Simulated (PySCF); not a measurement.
Input for PySCF:
```python
from pyscf import gto, scf, dft

mol = gto.Mole()
mol.atom = '''
    C    -1.082671   -0.021148   -0.031958
    Cl    0.640655    0.012514    0.018911
    H    -1.428599   -0.674423   -0.850335
    H    -1.486111   -0.405169    0.919851
    H    -1.480403    0.993740   -0.199249
'''
mol.basis = 'def2-sv(p)'
mol.charge = 1
mol.spin = 1
mol.verbose = 4
mol.build()

mf = dft.UKS(mol)
mf.xc = 'm062x'
mf.kernel()
mf.analyze()
```

Question: What is the computed <S^2> (M062X/def2-SV(P) run with PySCF)?

Answer: 0.752

Question: Estimate the number of basis functions that M062X/def2-SV(P) returns for this input.

Answer: 38

These values belong to the state on which the SCF converged, which isn't shown to be the lowest.
